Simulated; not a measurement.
Reactions of C3H5AlO, SMILES `O=CC=[CH][AlH2]`.

Calculated with an electronic-structure code (gas phase, PBE0-D4/def2-TZVP geometries, no zero-point term in ΔE). CCSD(T)/CBS is the MP2 limit (def2-TZVPP, def2-QZVPP) plus CCSD(T) − MP2 in def2-TZVPP, frozen cores. This one scheme is used for every species, atoms too. Double bonds are as drawn, so ΔE can hold a change between cis and trans. Functionals use def2-TZVPP. No spin–orbit coupling; open shells (•) take unrestricted orbitals. Spin–orbit coupling would lower the free atoms: a little for Al, C, O. One conformer a species, not always the lowest. Close contacts that the SMILES don't draw, and that count in the energies: Al···F 1.96 Å in `F[CH](F)[AlH2]`.

```tsv
reaction	MP2/CBS(def2) (kJ/mol)	PBE-D4 (kJ/mol)	CCSD(T)/CBS(def2) (kJ/mol)
`O=C/C=[CH]/[AlH2]` → `C=[C]1[O][Al]1[CH3]`	-78	-75	-64
`O=C/C=[CH]/[AlH2]` + `CCS` → `CCSC=O` + `C=[CH][AlH2]`	-26	-35	-22
`O=C/C=[CH]/[AlH2]` → `C[C]1=[C](O)[AlH]1`	35	33	47
`O=C/C=[CH]/[AlH2]` → Al• + 3 C• + 5 H• + O•	3958	3983	3875
`O=C/C=[CH]/[AlH2]` + `O/C=C\Cl` → `[AlH2]/[CH]=C/Cl` + `O=C/C=C\O`	-59	-75	-53
`O=C/C=[CH]/[AlH2]` → `C1=[CH][AlH][CH2]O1`	-39	-46	-32
`O=C/C=[CH]/[AlH2]` + H₂O → `O/C=[CH]\[AlH2]` + `C=O`	53	32	49
`O=C/C=[CH]/[AlH2]` → `O=[C]1C[CH2][AlH]1`	-13	-25	-6
`O=C/C=[CH]/[AlH2]` + `C#CO` → `C#COC=O` + `C=[CH][AlH2]`	-8	-11	-8
`O=C/C=[CH]/[AlH2]` + `OC(F)F` → `F[CH](F)[AlH2]` + `O=C/C=C\O`	39	7	41
```

Largest T1 diagnostic: 0.018, for `O=C/C=C\O`.

Wall times of runs on species here (3 to 11 atoms): PBE-D4/def2-TZVPP single point (18 runs), 0.25 to 4.4 s each; PBE0-D4/def2-TZVP vibrational analysis (17 runs), 0.8 s to 4.2 min each. They ran on 2 to 4 threads of various AMD EPYC, Arm Neoverse and Intel Xeon processors (where recorded). Some hosts were shared with other jobs. The program was a development build.
